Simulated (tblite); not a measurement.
C₅H₁₀FSSi (doublet state).
Structure used (GFN2-xTB), in Å, numbered top down from 1:
```xyz
18
C5H10FSSi angstrom
F      0.9109   -0.1805    2.1261
C      0.8007    0.7548    1.1085
Si    -1.0222    1.3752    1.0151
C     -1.9528   -0.0972    0.2565
C     -1.1677   -0.6279   -0.9462
C      0.2515   -1.0534   -0.5769
C      1.1578    0.1196   -0.2232
S      2.9032   -0.5094   -0.2538
H      1.5160    1.5481    1.3599
H     -1.0494    2.5868    0.1856
H     -2.0663   -0.9015    0.9863
H     -2.9571    0.1889   -0.0577
H     -1.6898   -1.4937   -1.3627
H     -1.1247    0.1360   -1.7278
H      0.6956   -1.5867   -1.4213
H      0.2262   -1.7406    0.2722
H      1.1024    0.8924   -0.9967
H      3.4570    0.5953    0.2444
```

Level: GFN2-xTB in tblite, geometry and Hessian alike; calculated harmonic values, unscaled, isolated species. The method is semi-empirical: single wavenumbers can be off by several per cent or more. Modes of hydrogen on silicon and sulfur can be 10 to 20 % off. One conformer, not necessarily the lowest. Open shells enter through the occupations alone, without spin polarisation, and single modes of such species can be off by tens of per cent.

Harmonic wavenumbers (cm⁻¹): 74.8, 101.5, 110.2, 183.7, 220.8, 253.6, 274.0, 302.7, 342.4, 442.1, 510.4, 579.1, 605.6, 689.1, 717.3, 762.0, 784.6, 818.8, 872.8, 922.6, 947.4, 984.4, 1019.5, 1084.8, 1105.9, 1120.7, 1178.4, 1196.7, 1210.3, 1223.8, 1286.5, 1290.2, 1299.7, 1343.8, 1352.1, 1466.0, 1486.0, 1499.0, 2212.8, 2426.2, 2897.8, 2920.6, 2948.2, 2963.4, 2971.8, 2976.5, 2988.2, 2991.3.

A = 2261, B = 1056, C = 848.4 MHz; mass 149.026 u (most abundant isotopes); point group C1, symmetry number 1; spin multiplicity 2.

Task: What is the zero-point energy?

Result: ½Σν̃ = 29980 cm⁻¹ = 358.64 kJ/mol.

Task: Entropy at 400 K, 1 bar (ideal gas, RRHO, classical rotation)?

Result: Translation 177.37, rotation 126.89, vibration 149.08, spin (R ln 2) 5.76: S = 459.1 J/(mol K).

Task: And Cp and H(400 K) − H(0)?

Result: Cp = 197.65 J/(mol K), of which vibrations give 164.39 (their classical limit is 48 R = 399.1); H(400 K) − H(0) = 45.82 kJ/mol without the zero-point energy, 32.51 from vibrations.

Task: Blend soft modes into free rotors: weight 1/[1 + (100 cm⁻¹/ν̃)⁴] for the oscillator and the rest for a rotor with moment μB/(μ + B), μ = h/(8π²ν), B = 10⁻⁴⁴ kg m². What vibrational entropy results?

Result: 142.18 J/(mol K) in place of 149.08, which changes −T·S at 400 K by +2.76 kJ/mol.

Task: Which modes carry the vibrational entropy at 400 K?

Result: 74.8 cm⁻¹: 19.26; 101.5 cm⁻¹: 16.74; 110.2 cm⁻¹: 16.06; 183.7 cm⁻¹: 11.91; 220.8 cm⁻¹: 10.45; 253.6 cm⁻¹: 9.36 J/(mol K); the other 42 give 65.31 together.

Hindered rotation and anharmonicity are outside this model. Other conformers, if any are populated, would add a mixing term that is left out. The structure is chiral; the term R ln 2 for an equal mix with its mirror image is left out.

Cost: the GFN2-xTB harmonic vibrations run behind this (18 atoms in its input) took 1.2 s (wall time) on one thread of Arm Neoverse N1, with a peak memory of 0.18 GiB. The host was shared with other jobs, which can slow a run.
